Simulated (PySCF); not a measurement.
## Computed properties of C5H6O, SMILES C=C[C@H]1C=CO1

C5H6O, SMILES C=C[C@H]1C=CO1. Coordinates come from a ωB97X-D3(BJ)/def2-SVP optimisation. The structure was generated by enumeration; whether it is a known compound was not checked. One conformer was computed; it need not be the lowest. All values are computed for the isolated molecule unless a solvent is named; none is compared with measurement here.

**Structure.** All 30 harmonic modes at ωB97X-D3(BJ)/def2-SVP (PySCF) are real, so it is a minimum. With heavy atoms numbered as in [CH2:1]=[CH:2][C@H:3]1[CH:4]=[CH:5][O:6]1, the shortest bond between them is C1–C2 at 1.332 Å and the longest C3–C4 at 1.523 Å.

**Vibrations.** The strongest infrared lines (harmonic, unscaled, degenerate partners summed) lie at 1071 cm⁻¹ (72 km/mol, H 64 %, C 21 %, O 15 %), 717 cm⁻¹ (50 km/mol, H 76 %, C 19 %), 982 cm⁻¹ (31 km/mol, H 73 %, C 27 %). The softest mode is at 121 cm⁻¹ and the zero-point energy is 60.9 kcal/mol.

**Electronic structure.** r2SCAN/def2-TZVP (PySCF) places the frontier levels at -5.62 and -0.78 eV, a gap of 4.84 eV, and gives a dipole moment of 1.17 D and a mean polarisability of 60.2 bohr³. PBE/def2-TZVP (PySCF) at the same geometry gives -5.41 and -1.00 eV, so its gap is 0.43 eV narrower. An orbital gap is neither the optical nor the fundamental gap.

**Excitations.** TDDFT-CAM-B3LYP/def2-SVPD (PySCF) has S1 at 6.02 eV (206 nm, f = 0.055, bright); the most intense of the 10 singlets computed lies at 7.42 eV (f = 0.19). T1 (TDA) is at 3.92 eV. TDDFT-PBE/def2-SVPD (PySCF) puts S1 at 4.57 eV. No vertical singlet excitation falls in the visible range (under 3.1 eV).

**NMR.** GIAO shifts at KT2/pcSseg-1 (PySCF) (non-relativistic, atoms alike by connectivity averaged): ¹³C from 95.8 to 158.0 ppm against TMS; ¹H from 5.8 to 7.3 ppm against TMS.
